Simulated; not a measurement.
A set of 12 reactions (group exchange), with CCSD(T)/CBS values in kJ/mol:

```csv
reaction,ΔE
`BI` + `C[SiH](F)[SiH2]O` → `B[SiH2][SiH](C)F` + `OI`,311.1
`ClB(Cl)[SeH]` + `B1CN1` → `ClB(Cl)B1CN1` + H₂Se,63.3
`CCCCC(C)CC` + CH₄ → `CCCC(C)CC` + `CC`,8.1
`F[SiH2][O][GeH2][Cl]` + BH₃ → `[BH2][GeH2][O][SiH2]F` + HCl,87.7
`CC[N](C)[GaH][Cl]` + CH₄ → `CC[N](C)[GaH][CH3]` + HCl,140.5
`[OH][SbH][SiH3]` + `S=[CH][GeH3]` → `[SiH3][C](=S)[GeH3]` + `[OH][SbH2]`,31.9
`FB(F)C[SiH3]` + `[SbH3]` → `FB(F)[CH2][SbH2]` + SiH₄,11.2
`Cl[CH2][GeH2][SeH]` + SiH₄ → `[SiH3][SeH]` + `Cl[CH2][GeH3]`,0.7
`FB[AsH2]` + `C[SiH3]` → `[SiH3]CB[AsH2]` + H–F,107.3
`C[SiH](F)N[SiH](Cl)Cl` + `BC` → `CB[SiH](C)F` + `N[SiH](Cl)Cl`,106.2
`[SiH3][SnH]([Cl])[Cl]` + `CC1BC1` → `CC1([SiH3])BC1` + `[Cl][SnH2][Cl]`,23.5
`C[B]([GaH2])[TeH]` + `C[O][GeH3]` → `[GeH3][O]C[TeH]` + `C[BH][GaH2]`,122.9
```

Calculated with an electronic-structure code (gas phase, PBE0-D4/def2-TZVP geometries, no zero-point term in ΔE). CBS: MP2 limit from def2 TZ/QZ plus the TZ coupled-cluster correction, frozen cores. This one scheme is used for every species. DFT in def2-TZVPP. def2 core potentials past Kr. For As, Ga, Ge, I, Sb, Se, Sn, Te outer-core shells are correlated without core-valence functions, which leaves a few kJ/mol of doubt a bond. Scalar relativity is left out up to krypton. One conformer a species, not always the lowest.

Problem. Give the mean, mean absolute and largest difference (level minus CCSD(T)/CBS, kJ/mol) for: PBE-D4, r2SCAN-D4, PBE0-D4, ωB97X-V, PBE, PBE0, HF/def2-TZVPP, MP2/def2-TZVPP, SCS-MP2/def2-TZVPP, CCSD/def2-TZVPP, HF/def2-QZVPP, MP2/def2-QZVPP, HF/CBS(def2), CCSD/CBS(def2). (Best estimate.)

Solution. Computed: 
```csv
level,mean,mean absolute,largest
PBE-D4,-3.5,6.9,-27.7
r2SCAN-D4,1.3,4.0,11.1
PBE0-D4,-0.4,4.3,-11.0
ωB97X-V,0.5,4.9,12.3
PBE,-3.5,9.3,-26.9
PBE0,-0.5,6.6,-16.2
HF/def2-TZVPP,8.4,13.5,33.6
MP2/def2-TZVPP,4.0,6.5,23.6
SCS-MP2/def2-TZVPP,2.8,5.5,13.8
CCSD/def2-TZVPP,0.9,3.4,8.1
HF/def2-QZVPP,7.9,13.4,33.7
MP2/def2-QZVPP,3.7,6.1,20.8
HF/CBS(def2),7.9,13.4,33.7
CCSD/CBS(def2),0.6,1.8,3.7
```

The largest T1 diagnostic in the set is 0.014, for `[SiH3][C](=S)[GeH3]` (customary mark 0.02).

CCSD(T)/CBS is a level of theory with its own doubt, and the functionals carry their triple-zeta basis error, so these figures describe this set and don't rank the functionals.

Wall-clock times of runs on species here (2 to 26 atoms): PBE-D4/def2-TZVPP single point (45 runs), 0.2 to 13 s each on 2 to 6 threads, plus one NVIDIA H100 GPU for 5 of the runs; wB97X-V/def2-TZVPP single point (45 runs), 0.4 to 20 s each on 2 to 6 threads, plus one NVIDIA H100 GPU for 5 of the runs; MP2/def2-QZVPP single point (31 runs), 4.6 to 74 s each on 2 to 6 threads, plus one NVIDIA H100 GPU for 5 of the runs; PBE0-D4/def2-TZVP vibrational analysis (33 runs), 1.2 s to 11 min each on 2 to 4 threads. They ran on various AMD EPYC, Arm Neoverse and Intel Xeon processors (where recorded). Some hosts and some GPUs were shared with other jobs. The program was a development build.
